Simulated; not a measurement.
Exchange energies: the exact (Fock) value of the Kohn-Sham orbitals and density-functional approximations, in hartree. Species: Tl16+ [Kr] 4d10 4f14 5s2 5p3; Rn [Rn]; As4+ [Ar] 3d10 4s1; Sn2+ [Kr] 4d10 5s2; Eu+ [Xe] 4f7 6s1. Method: non-relativistic Kohn-Sham, exchange-only LDA, spin-polarised, spherical densities, point nucleus; computed with a radial shooting solver on a logarithmic mesh with Libxc functionals. Every spin shell is full or empty, so the densities are truly spherical. Functionals are evaluated on that one density, not self-consistently.

functional,Tl16+,Rn,As4+,Sn2+,Eu+
exact,-340.267,-387.178,-80.0801,-158.112,-230.044
LDA,-327.10,-372.80,-75.523,-150.46,-220.40
revPBE,-339.49,-386.03,-79.994,-157.69,-229.76
PW91,-340.45,-387.21,-80.166,-158.14,-230.45
PW86,-339.06,-385.44,-80.220,-157.85,-229.73
OPTX,-346.82,-394.66,-80.825,-160.10,-233.93
AM05,-327.89,-373.50,-75.938,-150.99,-221.00
SOGGA,-334.09,-380.26,-78.046,-154.54,-225.68
B86b,-340.33,-387.02,-80.214,-158.14,-230.39
APBE,-341.17,-387.94,-80.515,-158.64,-231.04
TPSS,-338.86,-385.33,-80.107,-157.69,-229.54
SCAN,-340.43,-387.25,-80.318,-158.40,-230.56

Timing: 5 timed runs behind this took 0.17 to 0.32 s of wall time each (median 0.27 s), on one thread (processor not recorded).
